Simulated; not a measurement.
Relaxation of CH5AlF2 (9 atoms, charge 0, multiplicity 1), to a largest force component of 0.03 eV/Å in at most 50 steps.

The calculation used RKS revPBE-D4/6-31G*.

```xyz
9
Properties=species:S:1:pos:R:3:forces:R:3
Al 0.025 0.550 -0.402 0.05 -0.57 0.07
F 0.064 0.193 2.452 0.14 -0.58 -0.22
C 1.761 0.001 -1.130 -0.04 -0.03 0.02
H 1.838 -1.095 -1.242 -0.01 0.02 0.00
H 1.915 0.447 -2.130 0.01 0.00 0.00
H 2.590 0.341 -0.484 0.02 0.01 0.00
F -1.387 -0.268 -0.807 0.04 0.02 0.00
H -0.209 1.862 0.444 -0.08 0.50 0.26
H -0.128 1.052 2.118 -0.14 0.62 -0.13
```

Q: Where does it end, and by what steps?

A: The forces met the threshold. The force dipped under the threshold on the way, but the program's further checks kept it going. After 30 steps the energy has fallen by 1.854 eV; H9 moved furthest, 1.19 Å. Parted: Al1–H8 (1.58 → 2.70 Å), F2–H9 (0.94 → 2.65 Å). Joined: Al1–F2 (2.88 → 1.68 Å), H8–H9 (1.86 → 0.75 Å).

```json
{"step": "0", "energy less start (eV)": "0.0000", "largest force component (eV/Å)": "0.623", "accepted": "yes"}
{"step": "2", "energy less start (eV)": "-0.2578", "largest force component (eV/Å)": "0.976", "accepted": "yes"}
{"step": "4", "energy less start (eV)": "-0.3743", "largest force component (eV/Å)": "0.066", "accepted": "yes"}
{"step": "6", "energy less start (eV)": "-0.3809", "largest force component (eV/Å)": "0.060", "accepted": "yes"}
{"step": "8", "energy less start (eV)": "-0.3977", "largest force component (eV/Å)": "0.419", "accepted": "yes"}
{"step": "10", "energy less start (eV)": "-0.4732", "largest force component (eV/Å)": "0.917", "accepted": "yes"}
{"step": "12", "energy less start (eV)": "-1.0102", "largest force component (eV/Å)": "2.059", "accepted": "yes"}
{"step": "14", "energy less start (eV)": "-1.6067", "largest force component (eV/Å)": "2.214", "accepted": "yes"}
{"step": "16", "energy less start (eV)": "-1.8266", "largest force component (eV/Å)": "0.535", "accepted": "yes"}
{"step": "18", "energy less start (eV)": "-1.8492", "largest force component (eV/Å)": "0.097", "accepted": "yes"}
{"step": "20", "energy less start (eV)": "-1.8515", "largest force component (eV/Å)": "0.179", "accepted": "yes"}
{"step": "22", "energy less start (eV)": "-1.8459", "largest force component (eV/Å)": "0.401", "accepted": "no"}
{"step": "24", "energy less start (eV)": "-1.8528", "largest force component (eV/Å)": "0.015", "accepted": "yes"}
{"step": "26", "energy less start (eV)": "-1.8530", "largest force component (eV/Å)": "0.044", "accepted": "yes"}
{"step": "28", "energy less start (eV)": "-1.8533", "largest force component (eV/Å)": "0.054", "accepted": "yes"}
{"step": "30", "energy less start (eV)": "-1.8537", "largest force component (eV/Å)": "0.022", "accepted": "yes"}
```

```xyz
9
Properties=species:S:1:pos:R:3
Al 0.029 -0.286 0.051
F 0.001 -0.666 1.683
C 1.702 -0.040 -0.927
H 2.140 -1.015 -1.209
H 1.546 0.536 -1.856
H 2.447 0.490 -0.307
F -1.462 -0.226 -0.706
H 0.036 2.326 0.717
H 0.029 1.964 1.374
```

Whether the end is a true minimum wasn't checked by a vibrational analysis.

Run time: 36 s on 1 thread of Intel(R) Xeon(R) 6975P-C (Granite Rapids), on a shared host, peak memory 0.17 GiB.
